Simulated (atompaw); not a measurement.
What one change does to a pseudopotential (Cm, PAW (atompaw))

curium (Cm), PAW, made with atompaw 4.2.0.5 (PBE, scalar-relativistic). Core [Xe] 4f14 5d10, reference 5f7 6s2 6p6 6d1 7s2 7p0. Waves: 6s (bound): rc 2.50 bohr; 7s (bound): rc 3.00 bohr; 6p (bound): rc 2.90 bohr; 7p (bound, empty): rc 2.80 bohr; 6d (bound): rc 3.00 bohr; 6d channel at 0.65 Ry: rc 3.00 bohr; 5f (bound): rc 0.90 bohr; 5f channel at 0.15 Ry: rc 0.90 bohr. Local part: troulliermartins scheme with l = 4 at 0 Ry, radius 2.80 bohr. Core correction: smooth core density matched at 2.65 bohr. Augmentation charge: gaussian compensation charge, radius 3.00 bohr; PAW radius 3.00 bohr; waves and projectors: custom rrkj gramschmidtortho.

Change: wave 6s (bound): rc 2.50 bohr becomes 6s (bound): rc 2.94 bohr.

Cutoffs: the cutoffs (Ry, on a coarse ladder) from which the occupation-weighted sum of valence levels, in a spherical-Bessel basis at the reference potential, stays within 10 and 1 mRy of its value at 400 Ry; they do not see the model core or the augmentation charge, which bear on the density cutoff.

Q: What does the change do?

A: The potential gets neither clearly harder nor softer (180 Ry and 300 Ry → 180 Ry and 300 Ry); the f channel sets the loose cutoff, while the largest relative change is in s, which becomes softer; neither file shows a bound ghost.

```tsv
quantity	base	changed
cutoff, loose	180 Ry	180 Ry
cutoff, tight	300 Ry	300 Ry
loose cutoff by channel (10 mRy a level)	s 8 Ry, p 8 Ry, d 8 Ry, f 160 Ry	s 6 Ry, p 8 Ry, d 8 Ry, f 160 Ry
bound ghosts	none	none
s: phases at 3.02 bohr within 0.05 rad from the reference energy up to (Ry; the scan ends near 5)	1.4	1.8
p: phases at 3.02 bohr within 0.05 rad from the reference energy up to (Ry; the scan ends near 5)	to the end of the scan	to the end of the scan
d: phases at 3.02 bohr within 0.05 rad from the reference energy up to (Ry; the scan ends near 5)	2.6	2.6
f: phases at 3.02 bohr within 0.05 rad from the reference energy up to (Ry; the scan ends near 5)	to the end of the scan	to the end of the scan
lowest overlap eigenvalue by channel	s 0.38, p 0.06, d 0.69, f 0.99	s 0.50, p 0.06, d 0.69, f 0.99
```

 The cutoffs see the waves, projectors and local potential, not the compensation charge or the core.

Timing: of two timed runs behind this, the shorter took 10 s of wall time and the longer 11 s, on one thread (processor not recorded).
